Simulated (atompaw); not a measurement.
# Plane-wave convergence, PAW (atompaw) potential for Md

mendelevium, PAW, made with atompaw 4.2.0.5 (PBE, scalar-relativistic). Core [Xe] 4f14 5d10, reference 5f12 6s2 6p6 6d1 7s2 7p0. Waves: 6s (bound): rc 2.25 bohr; 7s (bound): rc 2.45 bohr; 6p (bound): rc 2.50 bohr; 7p (bound, empty): rc 3.00 bohr; 6d (bound): rc 3.00 bohr; 6d channel at 0.55 Ry: rc 2.80 bohr; 5f (bound): rc 0.90 bohr; 5f channel at 0.2 Ry: rc 0.90 bohr. Local part: ultrasoft scheme with l = 4 at -0.5 Ry, radius 2.65 bohr. Core correction: smooth core density matched at 2.20 bohr. Augmentation charge: gaussian compensation charge, radius 2.70 bohr; PAW radius 3.00 bohr; waves and projectors: custom polynom gramschmidtortho.

The pseudo-atom Hamiltonian at the reference potential is diagonalised in spherical Bessel functions j_l(qr) that vanish at 20 bohr, with q² up to the cutoff. All-electron valence levels (Ry): 6s -4.8872, 7s -0.3657, 6p -2.1116, 7p -0.0811, 6d -0.1103, 5f -0.7649.

Task: How do the lowest levels (Ry) of each channel move with the cutoff, and are there ghosts?

Result:

| cutoff (Ry) | s #1 | s #2 | p #1 | p #2 | d #1 | d #2 | f #1 | Σ f·Δε (mRy) |
| --- | --- | --- | --- | --- | --- | --- | --- | --- |
| 8 | -4.8650 | -0.3645 | -2.0678 | -0.0809 | -0.1082 | 0.0514 | 0.0944 | 10623.6 |
| 18 | -4.8867 | -0.3657 | -2.1109 | -0.0810 | -0.1102 | 0.0512 | 0.0944 | 10316.6 |
| 35 | -4.8872 | -0.3657 | -2.1115 | -0.0810 | -0.1103 | 0.0512 | 0.0944 | 10311.1 |
| 55 | -4.8872 | -0.3657 | -2.1115 | -0.0810 | -0.1103 | 0.0512 | 0.0941 | 10308.0 |
| 90 | -4.8872 | -0.3657 | -2.1115 | -0.0810 | -0.1103 | 0.0512 | -0.5771 | 2253.1 |
| 140 | -4.8872 | -0.3657 | -2.1115 | -0.0810 | -0.1103 | 0.0512 | -0.7599 | 59.8 |
| 230 | -4.8872 | -0.3657 | -2.1115 | -0.0810 | -0.1103 | 0.0512 | -0.7644 | 5.6 |
| 400 | -4.8872 | -0.3657 | -2.1115 | -0.0810 | -0.1103 | 0.0512 | -0.7649 | 0.0 |

Result: no extra level below or beside the all-electron valence levels (s, p, d, f tested); 10 mRy is reached at 230 Ry and 1 mRy at over 300 Ry.

Timing: the atompaw run behind this took 8.4 s of wall time on one thread (processor not recorded).
